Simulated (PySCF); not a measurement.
These are B3LYP-D3(BJ)/def2-TZVP // PBE0-D3(BJ)/def2-SVP in PySCF values and carry that method's errors. All species are isolated molecules in the gas phase. One relaxed conformer stands for a flexible species; it need not be the lowest. B3LYP has the VWN-RPA correlation part, as in Gaussian. Excitations are Tamm–Dancoff values on a coarser integration grid. The basis has no diffuse functions, so Rydberg states are missing or too high.

Reference species: [Ga(CH3)3(NH3)] (neutral, multiplicity 1).

The T1 excitation (TDA) is 5.24 eV and the HOMO–LUMO gap is 6.12 eV.

Changed species: [Ga(CH3)3(O(CH3)2)] (adduct with O(CH3)2; the reference has adduct with NH3).

**Question.** Predict the effect on the T1 excitation (TDA) and HOMO–LUMO gap.

**Answer.** the T1 excitation (TDA) goes up by 0.75 eV, to 5.99 eV; the HOMO–LUMO gap rises by 0.86 eV, to 6.98 eV.
